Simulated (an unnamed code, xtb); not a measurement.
PBE against PBE0 for [C3H11OSi]+ (SMILES C[Si](C)(C)[OH2+]), multiplicity 1. Each level is taken at its own relaxed geometries (xtb for GFN2-xTB; the unnamed code for the rest; where no basis is named, def2-TZVP; DFT functionals carry a dispersion term only where D3 is named).

The structure compared is the lowest at PBE0 among those that both levels reach and that pass the checks made (modes over 15 cm⁻¹, clear bonding, no singlet with degenerate open orbitals and, where defined, T1 under 0.022 for singlets or 0.03 for open shells and <S²> within 0.1 of the pure value). Its geometry at PBE:

```xyz
16

C     -0.0364     1.5332    -1.0466
Si     0.0755    -0.0342    -0.0653
C     -0.6209    -1.5514    -0.8646
C      1.5945    -0.2429     0.9711
O     -1.2190     0.1986     1.3279
H      0.6863     1.4764    -1.8776
H      0.2250     2.4215    -0.4536
H     -1.0299     1.6808    -1.4940
H     -0.6776    -2.3992    -0.1676
H      0.0478    -1.8473    -1.6894
H     -1.6125    -1.3810    -1.3093
H      1.5187    -1.1038     1.6501
H      2.4501    -0.4260     0.3006
H      1.8386     0.6575     1.5541
H     -1.0647     0.8495     2.0419
H     -2.1751     0.1687     1.1219
```
Charge +1, spin multiplicity 1.

```csv
quantity,GFN2-xTB,PBE,PBE0
C[SiH2][O+](C)C (Cs) above C[Si](C)(C)[OH2+] (Cs) (kcal/mol),-,41.5,[?]
mean C–H bond (Å),1.088,1.101,[?]
mean C–Si bond (Å),1.889,1.851,[?]
mean O–H bond (Å),0.964,0.978,[?]
mean O–Si bond (Å),2.092,1.916,[?]
highest mode (cm⁻¹),3531,3697,[?]
harmonic zero-point energy (kcal/mol),82.84,83.03,[?]
```

### Question
Estimate the withheld PBE0 values from the levels shown.

### Answer

- C[SiH2][O+](C)C (Cs) above C[Si](C)(C)[OH2+] (Cs) (kcal/mol), PBE0: 42.0
- mean C–H bond (Å), PBE0: 1.093
- mean C–Si bond (Å), PBE0: 1.841
- mean O–H bond (Å), PBE0: 0.968
- mean O–Si bond (Å), PBE0: 1.881
- highest mode (cm⁻¹), PBE0: 3844
- harmonic zero-point energy (kcal/mol), PBE0: 85.44

PBE − PBE0: C[SiH2][O+](C)C (Cs) above C[Si](C)(C)[OH2+] (Cs) (kcal/mol) -0.4; mean C–H bond (Å) +0.007; mean C–Si bond (Å) +0.011; mean O–H bond (Å) +0.011; mean O–Si bond (Å) +0.034; highest mode (cm⁻¹) -148; harmonic zero-point energy (kcal/mol) -2.41.

A dash: that level gave no like point that passes the checks.

Energy differences are electronic, without zero-point terms. The ab initio and DFT runs are restricted. Only some starts were tried; other isomers or loose complexes may lie lower. Modes are matched by rank, not by symmetry. 

PBE0 is itself an approximate functional, so these are differences between two approximations. Differences are taken before rounding.
Bonds are judged by distance (1.2 times the sum of covalent radii, 1.32 for bridging hydrogen, 1.5 where pieces are held stiffly; atoms across a flat four-ring of two O, N, S or halogen bridges, and doubly bridged s-block atoms, are not joined).
